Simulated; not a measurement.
Species: the uranium ion U16+. Configuration: [Xe] 4f14 5d8.

Method: Dirac Kohn-Sham, relativistic LDA (MacDonald-Vosko exchange, VWN5 correlation), spin-unpolarised, spherical densities, finite nucleus; open shells fill j = l - 1/2 first; Fermi nuclear charge, rms radius 5.8571 fm; computed with a radial shooting solver on a logarithmic mesh with Libxc functionals.

Energy parts (hartree):
part                       energy
total                 -27907.1129
kinetic                33971.3236
electron-nucleus      -71080.7782
Hartree                 9587.3579
exchange-correlation    -385.0162

Orbitals (lengths in bohr, moments of r in powers of bohr):
orbital  occ.  eigenvalue (hartree)      <r^2>      <r>
1s1/2       2             -4227.563  0.0002648  0.01373
2s1/2       2             -799.2254   0.003896  0.05682
2p1/2       2             -772.1993   0.002682  0.04600
2p3/2       4             -633.7725   0.003844  0.05616
3s1/2       2             -209.9590    0.02516   0.1478
3p1/2       2             -197.4535    0.02257   0.1387
3p3/2       4             -165.5050    0.02866   0.1570
3d3/2       4             -145.3624    0.02147   0.1353
3d5/2       6             -138.8323    0.02310   0.1407
4s1/2       2             -61.36451     0.1164   0.3209
4p1/2       2             -55.68318     0.1159   0.3189
4p3/2       4             -47.30985     0.1432   0.3551
4d3/2       4             -38.15244     0.1421   0.3512
4d5/2       6             -36.59814     0.1508   0.3620
4f5/2       6             -24.50962     0.1432   0.3499
4f7/2       8             -24.10037     0.1474   0.3552
5s1/2       2             -21.52288     0.4835   0.6582
5p1/2       2             -19.25932     0.5185   0.6803
5p3/2       4             -17.13718     0.6277   0.7492
5d3/2       4             -13.69838     0.7416   0.8117
5d5/2       4             -13.34953     0.7789   0.8322

The highest occupied level is 5d5/2 at -363.26 eV. The density falls to 0.001 e/bohr^3 at r = 1.93 bohr. The electron density at the nucleus is 6.024e+06 e/bohr^3. For comparison, the ionisation energy in NIST's Atomic Spectra Database is 375 eV (theoretical). In exact Kohn-Sham theory the highest level is minus the ionisation energy; the functional's error, spin-orbit coupling or QED terms that a run lacks, the filling of open shells and the uncertainty of a tabulated value can all part the two.

Beside tabulated values, note that spin-unpolarised runs miss the spin-polarisation part of the exchange energy of open shells.

The run behind this took 0.17 s (wall time) on one thread (processor not recorded).
